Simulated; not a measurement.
CH8GaNSi can be A, `N[CH2][GaH][SiH3]`, or B, `C[SiH](N)[GaH2]`.

Calculated with an electronic-structure code (gas phase, PBE0-D4/def2-TZVP geometries, no zero-point term in ΔE). CCSD(T)/CBS is the MP2 limit (def2-TZVPP, def2-QZVPP) plus CCSD(T) − MP2 in def2-TZVPP, frozen cores. Functionals use def2-TZVPP. B3LYP here is the variant with VWN-RPA as its local correlation; programs differ in this. For Ga outer-core shells are correlated without core-valence functions, which leaves a few kJ/mol of doubt a bond. Scalar relativity is left out up to krypton. Each species was taken in one conformer, which may not be the lowest.

A:

```xyz
12

N    -0.7914   -1.1484   -1.2209
C    -0.3196   -1.5787    0.0881
Ga    0.2780   -0.0510    1.2006
Si    0.4891    2.1307    0.1779
H    -0.0832   -0.6251   -1.7183
H    -1.0450   -1.9360   -1.8051
H    -1.1512   -2.0375    0.6369
H     0.4783   -2.3409    0.0749
H     0.5892   -0.2865    2.7285
H     1.5667    2.9553    0.7937
H    -0.7904    2.8826    0.3257
H     0.7796    2.0356   -1.2820
```

B:

```xyz
12

C    -1.599    0.009    0.693
Si   -0.131    0.016   -0.471
N     0.440   -1.609   -0.644
Ga    1.721    1.365    0.287
H    -2.001    1.018    0.810
H    -2.400   -0.624    0.298
H    -1.323   -0.371    1.679
H    -0.624    0.629   -1.754
H     1.370   -1.769   -0.995
H    -0.187   -2.330   -0.970
H     1.516    2.737    1.038
H     3.218    0.928    0.029
```

Question: Which is lower in electronic energy at CCSD(T)/CBS, and by how much? (Estimate.)

Answer: The calculation gave: B, by 32.4 kcal/mol.

Question: Give E(B) − E(A) in kcal/mol with r2SCAN-D4, B3LYP, B2PLYP, PBE-D4, ωB97M-V, HF/def2-TZVPP, PBE0-D4. (An estimate is asked.)

Answer: The calculation gave: r2SCAN-D4 -33.5, B3LYP -32.2, B2PLYP -32.9, PBE-D4 -30.9, ωB97M-V -33.6, HF/def2-TZVPP -34.2, PBE0-D4 -32.1. None reverses the order clearly.

Largest T1 diagnostic: 0.012.

From PBE to PBE0 (25 % exact exchange), in def2-TZVPP and without D4, E(B) − E(A) moves by −1.3 kcal/mol.

Wall times of runs on species here (12 atoms): PBE-D4/def2-TZVPP single point (2 runs), 2.8 to 3.1 s each; r2SCAN-D4/def2-TZVPP single point (2 runs), 5 to 6.5 s each; B97M-V/def2-TZVPP single point, 11 s; MP2/def2-QZVPP single point (2 runs), 25 to 30 s each; PBE0-D4/def2-TZVP relaxation (2 runs), 64 to 69 s each; CCSD(T)/def2-TZVPP single point (2 runs), 3.3 to 3.9 min each. They ran on 4 threads of Arm Neoverse V1 or Arm Neoverse V2. The hosts were shared, and the program was a development build.
